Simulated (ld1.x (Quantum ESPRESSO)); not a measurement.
**Building the PAW potential for barium (Ba) (LDA (PZ), scalar-relativistic).**

| Quantity | Value |
| --- | --- |
| Element | barium (Ba) |
| Generator | ld1.x (Quantum ESPRESSO) 7.5 |
| Type | PAW |
| Functional | LDA (PZ) |
| Relativity | scalar-relativistic |
| Frozen core | [Kr] 4d10 |
| Valence charge | 10 |
| Reference configuration | 5s2 5p6 5d0 6s2 6p0 |
| Partial waves | 5s (bound): rcut 2.10, rcutus 2.15 bohr; 6s (bound): rcut 2.10, rcutus 2.15 bohr; 5p (bound): rcut 3.40, rcutus 3.80 bohr; 6p (bound, empty): rcut 3.40, rcutus 3.80 bohr; 5d (bound, empty): rcut 3.75, rcutus 4.60 bohr; 5d channel at 0.45 Ry: rcut 3.75, rcutus 4.60 bohr |
| Local potential | all-electron potential smoothed inside 2.55 bohr (lloc = -1) |
| Core correction | Bessel-smoothed model core inside 1.10 bohr |
| Augmentation charge | BESSEL, radius 1.90 bohr |

All-electron outer shells of the reference configuration (LDA (PZ), scalar-relativistic, ld1.x):

```
shell  level (eV)  outermost node (bohr)  outermost maximum (bohr)
   4p     -180.62                   0.35                      0.65
   4d      -89.65                   0.32                      0.70
   5s      -33.80                   0.80                      1.47
   5p      -18.80                   0.86                      1.67
   6s       -3.35                   1.96                      4.05
   5d       -2.14                   1.00                      2.52
   6p       -1.28                   2.36                      5.40
```

Results:

| Quantity | Value |
| --- | --- |
| Configuration tests | 2 of 9 tests not solved or not reliable; not counted: 5s2 5p6 5d0 6s0 6p0 (solver errors, printed error -382 eV); 5s2 5p5 5d0 6s2 6p0 (solver errors, printed error -410 eV) |
| Lowest eigenvalue of the overlap operator | -3.31 (d channel); it is negative, so in a basis up to 400 Ry S is not positive definite and the file is unfit for use |

The ghost test of this file was not conclusive. Its overlap operator is not positive definite in a basis up to 400 Ry (lowest eigenvalue p -0.53, d -3.31), so the file is unfit for use: the generalised eigenproblem breaks down once the basis is large enough, and its test numbers describe a broken file.

Generation and tests took about 3.4 s on one core of a shared server CPU.
